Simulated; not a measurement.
One geometry of C₉H₁₆B, a doped cluster cut from the lattice of diamond (B on a surface site), several levels of theory.

```yaml
crystal:
  periodic: [false, false, false]
  atoms:
    - {symbol: C, position_ang: [-0.906590, 0.892490, -0.899327]}
    - {symbol: B, position_ang: [1.064042, -0.836947, -1.024614]}
    - {symbol: C, position_ang: [-0.896479, -0.876663, 0.886204]}
    - {symbol: C, position_ang: [0.898762, 0.907378, 0.904585]}
    - {symbol: C, position_ang: [-1.796256, 0.009031, 0.003745]}
    - {symbol: C, position_ang: [-0.117828, -1.866803, 0.071841]}
    - {symbol: C, position_ang: [-0.079543, -0.009712, -1.819239]}
    - {symbol: C, position_ang: [0.004719, 1.769186, -0.013326]}
    - {symbol: C, position_ang: [1.851210, 0.034300, 0.069649]}
    - {symbol: C, position_ang: [0.005880, -0.002239, 1.777945]}
    - {symbol: H, position_ang: [-1.575889, 1.553138, -1.496151]}
    - {symbol: H, position_ang: [1.684993, -1.703987, -1.636593]}
    - {symbol: H, position_ang: [-1.561995, -1.488474, 1.551568]}
    - {symbol: H, position_ang: [1.470916, 1.580136, 1.581926]}
    - {symbol: H, position_ang: [-2.469227, -0.622007, -0.615437]}
    - {symbol: H, position_ang: [-2.443281, 0.642883, 0.646754]}
    - {symbol: H, position_ang: [-0.696032, -2.464865, -0.654922]}
    - {symbol: H, position_ang: [0.653707, -2.452775, 0.605046]}
    - {symbol: H, position_ang: [-0.726599, -0.629988, -2.474238]}
    - {symbol: H, position_ang: [0.554214, 0.608711, -2.506924]}
    - {symbol: H, position_ang: [0.638753, 2.421433, -0.651957]}
    - {symbol: H, position_ang: [-0.622782, 2.448193, 0.604934]}
    - {symbol: H, position_ang: [2.544289, 0.687728, -0.516860]}
    - {symbol: H, position_ang: [2.514455, -0.570891, 0.725875]}
    - {symbol: H, position_ang: [-0.629526, 0.614769, 2.448985]}
    - {symbol: H, position_ang: [0.636067, -0.644012, 2.430530]}
basis:
  gaussian: {orbitals: def2-TZVP, fitting: {mean_field: def2-universal-jkfit}, initial_orbitals: start.molden}
magnetization: {spin_polarized: true, initial_magnetization: 1}
hamiltonian: {xc: {name: BLYP}, dispersion: d4}
scf: {omitted_lower_state_checks: [starts]}
output: {orbitals: {seedname: orbitals}}
```

The file start.molden holds the orbitals of an earlier run on this structure, at another level or in another basis.

```sh
$ dft run in.yaml --threads 2 --pin off --events-out ev --progress --plain --max-ram 32768MiB --backend cuda --devices 0, --max-vram 18GiB
```

Output, abridged:

```
Functional definition: BLYP
1038 factors; integrals over basis functions are off by at most 3.9e-1 eV
mean field evaluation 1: about -10265.8042 eV, gradient 1.4e1 eV
mean field evaluation 2: about -10266.3354 eV, gradient 4.6e-1 eV
mean field evaluation 4: about -10266.3282 eV, gradient 9.8e-3 eV
mean field -10266.32824039 eV, -377.2806040670 hartree, gradient 3.0e-5 eV, S^2 0.752224; 0 other end points of the search recorded, 0 dependent functions left out
reference -10266.32876100 eV, -377.2806231993 hartree; 38, 37 occupied and 368, 369 virtual orbitals, 1038 factors
Total energy: -10268.19646893 eV, -377.3492601998 hartree
Checks for a lower state left out: starts
```

Hardware: 2 threads of AMD EPYC 7R13 on a shared host and a share (18 GiB) of an NVIDIA H100 80GB HBM3. Wall time 5.5 s, peak host memory 0.88 GiB.

First input, but with `gaussian: {orbitals: def2-SVP, initial_orbitals: start.molden}`, `hamiltonian: {xc: pbe, dispersion: d4}` (abridged; 6 s):

```
Functional definition: PBE
mean field -10247.60352622 eV, -376.5924835136 hartree, gradient 3.3e-5 eV, S^2 0.752137
Total energy: -10248.46087540 eV, -376.6239905145 hartree
Checks for a lower state left out: starts
```

First input, but with `hamiltonian: {xc: pbe, dispersion: d4}` (abridged; 4.9 s):

```
Functional definition: PBE
mean field -10258.24609187 eV, -376.9835905873 hartree, gradient 1.6e-5 eV, S^2 0.752421
Total energy: -10259.10346100 eV, -377.0150983217 hartree
Checks for a lower state left out: starts
```

As the first input, with `gaussian: {orbitals: def2-SVP, initial_orbitals: start.molden}`, `hamiltonian: {xc: pbe0, dispersion: d4}` (abridged; 13 s):

```
Functional definition: PBE0
mean field -10249.72998745 eV, -376.6706295224 hartree, gradient 1.9e-5 eV, S^2 0.754147
Total energy: -10250.46031932 eV, -376.6974687235 hartree
Checks for a lower state left out: starts
```

First input, but with `hamiltonian: {xc: pbe0, dispersion: d4}` (abridged; 7 s):

```
Functional definition: PBE0
mean field -10260.16343680 eV, -377.0540517137 hartree, gradient 2.6e-5 eV, S^2 0.754557
Total energy: -10260.89377972 eV, -377.0808913212 hartree
Checks for a lower state left out: starts
```

Geometry: PBE-D4/def2-SVP.

Single mean-field runs in def2-TZVP are fitted with def2-universal-jkfit.
